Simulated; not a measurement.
Reactions of C3H7NO (`CC=C(N)O`).

Gas-phase electronic energies from the program, PBE0-D4/def2-TZVP geometries. CCSD(T)/CBS adds triple-zeta CCSD(T) − MP2 to the extrapolated MP2 energy (def2 sets, frozen cores). This one scheme is used for every species, atoms too. Double bonds are as drawn, so ΔE can hold a change between cis and trans. DFT in def2-TZVPP. Open shells (•) are unrestricted, without spin–orbit coupling. Spin–orbit coupling would lower the free atoms: a little for C, O. For Br outer-core shells are correlated without core-valence functions, so the limit isn't a true one: a few kJ/mol of doubt a bond, and 10 to 20 or more in all where bonds break to atoms. Scalar relativity is left out up to krypton. One conformer a species, not always the lowest.

```tsv
reaction	CCSD(T)/CBS(def2) (kJ/mol)
`C/C=C(\N)O` + `S[Si]S` → `CS[Si]S` + `C=C(N)O`	?
`C/C=C(\N)O` → 3 C• + 7 H• + N• + O•	4759
`C/C=C(\N)O` + H–F → `N/C(O)=C\F` + CH₄	?
`C/C=C(\N)O` + H–F → `C/C=C(\N)F` + H₂O	10
`C/C=C(\N)O` → `C=C(O)NC`	21
`C/C=C(\N)O` → `[CH2]` (triplet) + `C=C(N)O`	433
`C/C=C(\N)O` + H₂ → `C=C(N)O` + CH₄	-70
`C/C=C(\N)O` + HBr → `C/C=C(\O)Br` + NH₃	?
`C/C=C(\N)O` → `CNC(C)=O`	-78
`C/C=C(\N)O` + HCl → `C/C=C(\N)Cl` + H₂O	-3
```

Task: Fill in the missing values. (Best estimate.)

Result: the program gave: `C/C=C(\N)O` + `S[Si]S` → `CS[Si]S` + `C=C(N)O`: +5.9 kJ/mol; `C/C=C(\N)O` + H–F → `N/C(O)=C\F` + CH₄: +54.2 kJ/mol; `C/C=C(\N)O` + HBr → `C/C=C(\O)Br` + NH₃: +9.5 kJ/mol.

Largest T1 diagnostic: 0.015, for `S[Si]S`.

Wall-clock times of runs on species here (2 to 12 atoms): PBE0-D4/def2-TZVPP single point (18 runs), 0.05 to 4.2 s each; PBE0-D4/def2-TZVP relaxation (18 runs), 0.15 to 81 s each. They ran on 2 to 4 threads of various AMD EPYC and Arm Neoverse processors (where recorded). Some hosts were shared with other jobs. The program was a development build.
